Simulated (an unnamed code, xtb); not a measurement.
**CH4F3NOW: where a starting geometry ends**

The starting geometry of this gas-phase singlet is a given trial structure with two atoms exchanged.

```xyz
11

C    -1.5613   -1.3973   -1.6534
F    -0.0971    2.5895   -1.1302
F    -0.6794    2.4429    0.3207
F     1.4810    0.8399   -1.3308
N     0.3817    0.4346    0.3431
O     0.6131   -0.7206    1.2644
W    -0.9566    0.6231   -1.0573
H     0.0539   -1.5641    0.9020
H     0.1830   -0.2928    2.2771
H     1.6414   -0.9552    1.3736
H    -0.9941   -2.0570   -1.2886
```

Q: Guess where an optimisation with r2SCAN-D4/def2-SVP ends from this start.

A: It loosens into CH2F3NW + H2O, which stay close as a complex. Distances that change by over a tenth: C1–W7 (2.19 → 1.94 Å), C1–H11 (0.94 → 1.10 Å), F2–W7 (2.15 → 1.89 Å), F3–W7 (2.30 → 1.86 Å), F4–W7 (2.46 → 1.92 Å). Contacts that open: N5–O6 (1.50 → 2.74 Å), O6–H9 (1.18 → 1.83 Å). Contacts that close: C1–N5 (3.33 → 1.33 Å), N5–H9 (2.08 → 1.05 Å).

The energy falls by 23.85 eV over 55 steps:

```
step  E − E(last) (eV)
   1            23.850
   7             6.163
  13             2.239
  19             1.039
  25             0.861
  31             0.730
  37             0.130
  43             0.088
  49             0.002
  55             0.000
```

Final geometry (Å):

| atom | x (Å) | y (Å) | z (Å) |
| --- | --- | --- | --- |
| C | -1.6581 | -0.0786 | -0.4656 |
| F | 0.5472 | 1.6335 | -2.5060 |
| F | -1.2259 | 2.7577 | -0.7629 |
| F | 1.4981 | 0.4929 | -0.4125 |
| N | -0.7604 | -0.1636 | 0.5102 |
| O | 1.3451 | -1.7359 | 1.2955 |
| W | -0.2383 | 1.1838 | -0.8467 |
| H | 1.7442 | -1.0829 | 0.6922 |
| H | -0.2855 | -0.9701 | 0.9749 |
| H | 1.7165 | -1.5065 | 2.1582 |
| H | -2.6174 | -0.5873 | -0.6166 |

From the same start GFN2-xTB ends elsewhere, differing in C1–N5 (3.01 against 1.33 Å here), C1–H8 (1.09 against 3.73 Å here), N5–O6 (1.51 against 2.74 Å here), N5–H9 (1.95 against 1.05 Å here), O6–H8 (4.23 against 0.97 Å here), O6–H9 (1.02 against 1.83 Å here).

From so rough a start the end depends on the optimiser's path, so another program may land elsewhere. The end wasn't checked by frequencies. Atoms past krypton carry core potentials, without spin–orbit terms. Run with the unnamed code, 4.8 min on 2 threads of Arm Neoverse V2, on a shared host.
